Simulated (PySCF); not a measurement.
NMR parameters of Ga(py)Me3

Ga(py)Me3, C8H14GaN, point group C1.

Geometry:
```json
{"atom": "Ga1", "x (Å)": "0.014", "y (Å)": "-0.013", "z (Å)": "-1.529"}
{"atom": "N2", "x (Å)": "0.005", "y (Å)": "-0.022", "z (Å)": "0.637"}
{"atom": "C3", "x (Å)": "1.011", "y (Å)": "0.530", "z (Å)": "1.319"}
{"atom": "C4", "x (Å)": "1.018", "y (Å)": "0.592", "z (Å)": "2.709"}
{"atom": "C5", "x (Å)": "-0.062", "y (Å)": "0.057", "z (Å)": "3.406"}
{"atom": "C6", "x (Å)": "-1.108", "y (Å)": "-0.519", "z (Å)": "2.689"}
{"atom": "C7", "x (Å)": "-1.032", "y (Å)": "-0.537", "z (Å)": "1.300"}
{"atom": "H8", "x (Å)": "1.835", "y (Å)": "0.929", "z (Å)": "0.722"}
{"atom": "H9", "x (Å)": "1.860", "y (Å)": "1.052", "z (Å)": "3.229"}
{"atom": "H10", "x (Å)": "-0.088", "y (Å)": "0.088", "z (Å)": "4.498"}
{"atom": "H11", "x (Å)": "-1.973", "y (Å)": "-0.952", "z (Å)": "3.193"}
{"atom": "H12", "x (Å)": "-1.821", "y (Å)": "-0.981", "z (Å)": "0.688"}
{"atom": "C13", "x (Å)": "1.985", "y (Å)": "-0.027", "z (Å)": "-1.846"}
{"atom": "H14", "x (Å)": "2.499", "y (Å)": "-0.795", "z (Å)": "-1.244"}
{"atom": "H15", "x (Å)": "2.467", "y (Å)": "0.945", "z (Å)": "-1.649"}
{"atom": "H16", "x (Å)": "2.187", "y (Å)": "-0.268", "z (Å)": "-2.903"}
{"atom": "C17", "x (Å)": "-0.966", "y (Å)": "1.696", "z (Å)": "-1.834"}
{"atom": "H18", "x (Å)": "-1.075", "y (Å)": "1.890", "z (Å)": "-2.914"}
{"atom": "H19", "x (Å)": "-0.435", "y (Å)": "2.560", "z (Å)": "-1.401"}
{"atom": "H20", "x (Å)": "-1.981", "y (Å)": "1.672", "z (Å)": "-1.405"}
{"atom": "C21", "x (Å)": "-0.978", "y (Å)": "-1.713", "z (Å)": "-1.862"}
{"atom": "H22", "x (Å)": "-2.062", "y (Å)": "-1.622", "z (Å)": "-1.680"}
{"atom": "H23", "x (Å)": "-0.597", "y (Å)": "-2.547", "z (Å)": "-1.249"}
{"atom": "H24", "x (Å)": "-0.861", "y (Å)": "-2.015", "z (Å)": "-2.916"}
```

GIAO calculations in PySCF 2.14.0 with density-fitted response routines on the PBE0-D3(BJ)/def2-SVP structure: isolated species, non-relativistic, equivalent atoms averaged; basis pcSseg-1 (pcSseg-2 on Ga).

(1) Give the isotropic shieldings (ppm) with B3LYP, PBE, PBE0.

(2) And the chemical shifts, against references computed in the same way?

(3) Which part of the shielding of Ga1 depends on the functional?

Results:

(1) 
| atoms | environment | B3LYP | PBE | PBE0 |
| --- | --- | --- | --- | --- |
| Ga1 | Ga bonded to 3 C, N | 1293 | 1246 | 1322 |
| N2 | nitrogen bonded to 2 C, Ga | -61.1 | -55.5 | -52.7 |
| C3/C7 | carbon bonded to C, N, H | 24.4 | 29.0 | 29.9 |
| C5 | carbon bonded to 2 C, H | 34.5 | 39.7 | 39.9 |
| C4/C6 | carbon bonded to 2 C, H | 49.0 | 51.7 | 54.6 |
| C13/C17/C21 | carbon bonded to Ga, 3 H | 186.1 | 186.2 | 191.8 |
| H8/H12 | hydrogen on a carbon bonded to C, N | 22.72 | 22.53 | 22.49 |
| H10 | hydrogen on a carbon bonded to 2 C | 23.60 | 23.48 | 23.35 |
| H9/H11 | hydrogen on a carbon bonded to 2 C | 24.03 | 23.85 | 23.78 |
| H14/H15/H16/H18/H19/H20/H22/H23/H24 | hydrogen on a carbon bonded to Ga | 31.72 | 31.49 | 31.62 |
| HOMO–LUMO gap (eV) | – | 4.29 | 2.62 | 4.71 |

(2) 
```csv
atoms,"nucleus, reference",B3LYP,PBE,PBE0
Ga1,"71Ga, [Ga(H2O)6]3+",506,501,495
N2,"15N, NH3",324.6,320.6,318.4
C3/C7,"13C, TMS",154.8,151.0,154.5
C5,"13C, TMS",144.7,140.4,144.5
C4/C6,"13C, TMS",130.3,128.3,129.8
C13/C17/C21,"13C, TMS",-6.9,-6.1,-7.4
H8/H12,"1H, TMS",8.67,8.67,8.77
H10,"1H, TMS",7.78,7.71,7.92
H9/H11,"1H, TMS",7.36,7.35,7.48
H14/H15/H16/H18/H19/H20/H22/H23/H24,"1H, TMS",-0.34,-0.30,-0.35
```

(3) Diamagnetic: B3LYP 2644, PBE 2644, PBE0 2644 ppm; paramagnetic: B3LYP -1351, PBE -1398, PBE0 -1322 ppm. The diamagnetic part, set mainly by inner electrons, hardly moves; the paramagnetic part goes with low-lying magnetically allowed excitations and carries the spread.

Relativistic effects, spin–orbit coupling among them, are left out; they matter for Ga and for the light atoms bonded to it. Experimental scales use liquid or dissolved standards, which lie at an offset from isolated NH3 (liquid NH3: subtract about 20 ppm). Unscaled 15N shifts of sp2 nitrogen come out 20 to 40 ppm too high even then.

Wall times with 24 atoms in the input: PBE/pcSseg-1 Ga:pcSseg-2 NMR shielding, 1.9 min; B3LYP/pcSseg-1 Ga:pcSseg-2 NMR shielding, 2.2 min; PBE0/pcSseg-1 Ga:pcSseg-2 NMR shielding, 2.5 min. They ran on one thread of Arm Neoverse V1. The times give a sense of scale, and aren't a controlled comparison. The hosts were shared, so the times are rough.
